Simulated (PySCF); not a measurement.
H3BeBrSi (SMILES [SiH3][Be][Br]), singlet, geometry from GFN2-xTB (such geometries of metal compounds can be far from the true shape); PySCF with HF/6-31G, IEF-PCM(2-propanol).

PySCF was given this input:
```python
from pyscf import gto, scf, solvent

mol = gto.Mole()
mol.atom = '''
    Be   -0.38100190   -0.14880810    0.33347044
    Br    0.99863282    0.37938916   -0.95141573
    Si   -1.88891991   -0.71717847    1.80284448
    H    -2.70897278   -1.89146591    1.48312245
    H    -2.90306749    0.29953115    2.10715957
    H    -1.37122188   -1.05095480    3.13556393
'''
mol.basis = '6-31g'
mol.verbose = 4
mol.build()

mf = scf.RHF(mol)
mf = mf.PCM()
mf.with_solvent.method = 'IEF-PCM'
mf.with_solvent.eps = 19.264
mf.with_solvent.vdw_scale = 1.1
mf.kernel()
mf.analyze()
```

The log (banner, timings and long lists left out):

```
PySCF version 2.14.0

[INPUT] verbose = 4
[INPUT] num. atoms = 6
[INPUT] num. electrons = 56
[INPUT] charge = 0
[INPUT] spin (= nelec alpha-beta = 2S) = 0
[INPUT] symmetry False subgroup None
[INPUT] Mole.unit = angstrom
[INPUT] Symbol           X                Y                Z      unit          X                Y                Z       unit  Magmom
[INPUT]  1 Be    -0.381001900000  -0.148808100000   0.333470440000 AA   -0.719989243939  -0.281206554117   0.630167802238 Bohr   0.0
[INPUT]  2 Br     0.998632820000   0.379389160000  -0.951415730000 AA    1.887142528802   0.716941607029  -1.797915160303 Bohr   0.0
[INPUT]  3 Si    -1.888919910000  -0.717178470000   1.802844480000 AA   -3.569541301138  -1.355270890735   3.406882312384 Bohr   0.0
[INPUT]  4 H     -2.708972780000  -1.891465910000   1.483122450000 AA   -5.119216633102  -3.574352543851   2.802695239694 Bohr   0.0
[INPUT]  5 H     -2.903067490000   0.299531150000   2.107159570000 AA   -5.486002477229   0.566031839276   3.981954488056 Bohr   0.0
[INPUT]  6 H     -1.371221880000  -1.050954800000   3.135563930000 AA   -2.591233809211  -1.986016741297   5.925357073765 Bohr   0.0

nuclear repulsion = 143.161773499878
number of shells = 29
number of NR pGTOs = 170
number of NR cGTOs = 55
basis = 6-31g
ecp = {}

******** <class 'pyscf.solvent._attach_solvent.PCMRHF'> ********
method = PCMRHF
initial guess = minao
damping factor = 0
level_shift factor = 0
DIIS = <class 'pyscf.scf.diis.CDIIS'>
diis_start_cycle = 1
diis_space = 8
diis_damp = 0
SCF conv_tol = 1e-09
SCF conv_tol_grad = None
SCF max_cycles = 50
direct_scf = True
direct_scf_tol = 1e-13
******** <class 'pyscf.solvent.pcm.PCM'> (In testing) ********

WARN: PCM is an experimental feature. It is still in testing.
Features and APIs may be changed in the future.

lebedev_order = 29 (302 grids per sphere)
eps = 19.264
frozen = False
Set gradient conv threshold to 3.16228e-05
Initial guess from minao.
PCM E_diel = -0.0021670149414996
Solvent Energy = -0.0021670149414996
init E= -2876.3359650855
  HOMO = -0.304294559357563  LUMO = 0.0732018891891635  gap/eV = 10.27220
PCM E_diel = -0.0227844598086549
Solvent Energy = -0.0227844598086549
cycle= 1 E= -2877.33829608542  delta_E=   -1  |g|= 0.277  |ddm|= 2.07
  HOMO = -0.401538661825162  LUMO = 0.0848847375953063  gap/eV = 13.23625
PCM E_diel = -0.0181851402671163
Solvent Energy = -0.0181851402671163
cycle= 2 E= -2877.37332670115  delta_E= -0.035  |g|= 0.116  |ddm|= 0.772
  HOMO = -0.391229731008093  LUMO = 0.0949483660336133  gap/eV = 13.22958
PCM E_diel = -0.0201888178367217
Solvent Energy = -0.0201888178367217
cycle= 3 E= -2877.37655437248  delta_E= -0.00323  |g|= 0.0323  |ddm|= 0.175
  HOMO = -0.389889386060124  LUMO = 0.0993944400946348  gap/eV = 13.31409
PCM E_diel = -0.0214538089951472
Solvent Energy = -0.0214538089951472
cycle= 4 E= -2877.37730396356  delta_E= -0.00075  |g|= 0.00703  |ddm|= 0.117
  HOMO = -0.392481284006664  LUMO = 0.0988218333455321  gap/eV = 13.36904
PCM E_diel = -0.0218630935855537
Solvent Energy = -0.0218630935855537
cycle= 5 E= -2877.37735769107  delta_E= -5.37e-05  |g|= 0.00198  |ddm|= 0.0306
  HOMO = -0.392656868096194  LUMO = 0.0987089121369827  gap/eV = 13.37074
PCM E_diel = -0.0220209475390279
Solvent Energy = -0.0220209475390279
cycle= 6 E= -2877.37736225512  delta_E= -4.56e-06  |g|= 0.000416  |ddm|= 0.00938
  HOMO = -0.392646829600515  LUMO = 0.0987494576992197  gap/eV = 13.37157
PCM E_diel = -0.0220374776661077
Solvent Energy = -0.0220374776661077
cycle= 7 E= -2877.37736245062  delta_E= -1.96e-07  |g|= 7.99e-05  |ddm|= 0.00205
  HOMO = -0.392644386573535  LUMO = 0.0987478580948884  gap/eV = 13.37146
PCM E_diel = -0.0220371605010659
Solvent Energy = -0.0220371605010659
cycle= 8 E= -2877.37736245721  delta_E= -6.59e-09  |g|= 1.64e-05  |ddm|= 0.000378
  HOMO = -0.392640992824829  LUMO = 0.0987485699868092  gap/eV = 13.37139
PCM E_diel = -0.0220367117468878
Solvent Energy = -0.0220367117468878
cycle= 9 E= -2877.37736245743  delta_E= -2.23e-10  |g|= 3.18e-06  |ddm|= 7.61e-05
  HOMO = -0.392641613111729  LUMO = 0.0987482464254446  gap/eV = 13.37140
PCM E_diel = -0.022036664865565
Solvent Energy = -0.022036664865565
Extra cycle  E= -2877.37736245744  delta_E= -3.64e-12  |g|= 1.34e-06  |ddm|= 1.26e-05
converged SCF energy = -2877.37736245744
**** SCF Summaries ****
Total Energy =                       -2877.377362457435083
Nuclear Repulsion Energy =             143.161773499878336
One-electron Energy =                -4290.237988846403823
Two-electron Energy =                 1269.720889553955885
Two-electron Coulomb Energy =         1383.630085629348287
DFT Exchange-Correlation Energy =     -113.909196075392401
HOMO-LUMO gap [eV] =                    13.371399154179603
**** MO energy ****
MO #1   energy= -489.951617144554  occ= 2
MO #2   energy= -68.7391068094436  occ= 2
MO #3   energy= -65.1303946374456  occ= 2
MO #4   energy= -58.4887530436897  occ= 2
MO #5   energy= -58.48802427824    occ= 2
MO #6   energy= -58.4880238428474  occ= 2
MO #7   energy= -9.80490486975478  occ= 2
MO #8   energy= -7.41645203085208  occ= 2
MO #9   energy= -7.41191985232352  occ= 2
MO #10  energy= -7.41191765341801  occ= 2
MO #11  energy= -6.11036411093773  occ= 2
MO #12  energy= -4.7312828875646   occ= 2
MO #13  energy= -4.21525552807343  occ= 2
MO #14  energy= -4.21525519863079  occ= 2
MO #15  energy= -4.21429699098497  occ= 2
MO #16  energy= -3.13396267364776  occ= 2
MO #17  energy= -3.13232167197116  occ= 2
MO #18  energy= -3.1323193748077   occ= 2
MO #19  energy= -3.1282279128739   occ= 2
MO #20  energy= -3.12822785286031  occ= 2
MO #21  energy= -0.999504602659471 occ= 2
MO #22  energy= -0.717970569506276 occ= 2
MO #23  energy= -0.496850686967202 occ= 2
MO #24  energy= -0.459732688880518 occ= 2
MO #25  energy= -0.459581243274384 occ= 2
MO #26  energy= -0.423514543435144 occ= 2
MO #27  energy= -0.42349420901876  occ= 2
MO #28  energy= -0.392641613111729 occ= 2
MO #29  energy= 0.0987482464254446 occ= 0
MO #30  energy= 0.0992336676663411 occ= 0
MO #31  energy= 0.160843982346405  occ= 0
MO #32  energy= 0.209850892550593  occ= 0
MO #33  energy= 0.240211843835874  occ= 0
MO #34  energy= 0.241988116417426  occ= 0
MO #35  energy= 0.321919288224012  occ= 0
MO #36  energy= 0.375806946328828  occ= 0
 ** Mulliken pop on meta-lowdin orthogonal AOs  **
 ** Mulliken pop  **
 ** Mulliken atomic charges  **
charge of    0Be =      1.14013
charge of    1Br =     -0.68667
charge of    2Si =     -0.15007
charge of    3H =     -0.10051
charge of    4H =     -0.10118
charge of    5H =     -0.10170
Dipole moment(X, Y, Z, Debye): -0.42311, -0.18386,  0.23938
```
